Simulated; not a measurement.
```yaml
crystal:
  periodic: [false, false, false]
  atoms:
    - {symbol: Be, position_ang: [-1.182587, -0.085635, -0.120300]}
    - {symbol: Be, position_ang: [0.076322, -1.187918, 0.095492]}
    - {symbol: Be, position_ang: [-0.089043, 1.018212, -0.081844]}
    - {symbol: Be, position_ang: [1.013648, 0.099906, 0.140345]}
    - {symbol: O, position_ang: [-0.915591, -1.078230, -0.032099]}
    - {symbol: O, position_ang: [0.915563, 1.078246, 0.037669]}
    - {symbol: O, position_ang: [-1.064681, 0.780811, -0.197569]}
    - {symbol: O, position_ang: [0.912606, -0.780825, 0.197346]}
basis:
  gaussian: {orbitals: def2-TZVPP}
hamiltonian: {xc: {name: r2SCAN}, dispersion: d4}
output: {forces: true}
```

```sh
$ dft run in.yaml --threads 4 --pin off --events-out ev --progress --plain --max-ram 3916MiB
```

It prints (some lines left out):

```
Functional definition: r2SCAN
1168 factors; their error is unknown
mean field evaluation 1: about -9678.3795 eV, gradient 1.8e2 eV
mean field evaluation 2: about -9382.6862 eV, gradient 3.5e2 eV
mean field evaluation 4: about -9722.9581 eV, gradient 2.4e1 eV
mean field evaluation 8: about -9723.7833 eV, gradient 3.4e-1 eV
mean field evaluation 16: about -9723.7411 eV, gradient 5.2e-4 eV
mean field -9723.74114016 eV, -357.3408959124 hartree, gradient 2.0e-5 eV, S^2 0.000000; 0 other end points of the search recorded, 0 dependent functions left out
reference -9723.74116026 eV, -357.3408966510 hartree; 24, 24 occupied and 176, 176 virtual orbitals, 1168 factors
Total energy: -9723.82384345 eV, -357.3439352022 hartree
Atom 0 at    -1.182587    -0.085635    -0.120300 Å, force   -27.135458   -56.815027     4.301923 eV/Å
Atom 1 at     0.076322    -1.187918     0.095492 Å, force   -16.864633   -37.071263    -1.517092 eV/Å
Atom 2 at    -0.089043     1.018212    -0.081844 Å, force    -3.390046    17.051050    -1.292914 eV/Å
Atom 3 at     1.013648     0.099906     0.140345 Å, force    23.218199    36.622385     0.581161 eV/Å
Atom 4 at    -0.915591    -1.078230    -0.032099 Å, force   -38.595188   -36.853151    -2.575660 eV/Å
Atom 5 at     0.915563     1.078246     0.037669 Å, force    38.589788    53.010192     0.019548 eV/Å
Atom 6 at    -1.064681     0.780811    -0.197569 Å, force   -32.014079    85.276842   -13.644260 eV/Å
Atom 7 at     0.912606    -0.780825     0.197346 Å, force    56.191418   -61.221028    14.127294 eV/Å
Dipole moment:    -0.007149    -0.114254     0.019696 e Å
```

**Question.** What is wrong with this run?

**Answer.** The geometry is squeezed to about two thirds of its size. The calculation finished and met its thresholds. The result belongs to that input, not to the species as meant.

The run behind this (8 atoms in its input) took 5.5 s of wall time on 4 threads of Arm Neoverse V1. The host was shared, and the program was a development build.
